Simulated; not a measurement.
Reaction (ligand exchange at a B–S bond): `O[SiH2]SBF` + `C[SeH]` → `C[Se]BF` + `O[SiH2]S`

Isolated molecules relaxed with PBE0-D4/def2-TZVP; ΔE leaves out vibrations. CCSD(T)/CBS is the MP2 limit (def2-TZVPP, def2-QZVPP) plus CCSD(T) − MP2 in def2-TZVPP, frozen cores. DFT in def2-TZVPP. For Se outer-core shells are correlated without core-valence functions, which leaves a few kJ/mol of doubt a bond. Scalar relativity is left out up to krypton. One conformer a species, not always the lowest.

```csv
level,ΔE (eV)
r2SCAN-D4,0.00
PBE0-D4,0.01
HF/def2-TZVPP,0.05
MP2/def2-TZVPP,-0.01
SCS-MP2/def2-TZVPP,0.00
CCSD(T)/def2-TZVPP,-0.01
HF/def2-QZVPP,0.05
CCSD/CBS(def2),-0.01
```

Problem. What does CCSD(T)/CBS give? (An estimate is asked.)

Solution. The calculation gave: -0.02 eV. The listed levels differ from it by 0.02, 0.03, 0.07, 0.01, 0.02, 0.01, 0.07, 0.01 eV.

Largest T1 diagnostic among the species: 0.013.

In def2-TZVPP, CCSD(T) changes the Hartree–Fock value by −0.05 eV (the triples alone add −0.00 eV) and MP2 changes it by −0.06 eV.

CCSD(T)/CBS has its own doubt, a few kJ/mol and more with outer-core shells, so smaller differences from it don't rank the levels.

Wall-clock times of runs on species here (6 to 9 atoms): PBE0-D4/def2-TZVPP single point (4 runs), 1.5 to 4.7 s each on 2 to 4 threads; PBE0-D4/def2-TZVP vibrational analysis (3 runs), 43 s to 1.9 min each on 2 threads. They ran on AMD EPYC 7571 or Intel Xeon 6975P-C (where recorded). Some hosts were shared with other jobs. The program was a development build.
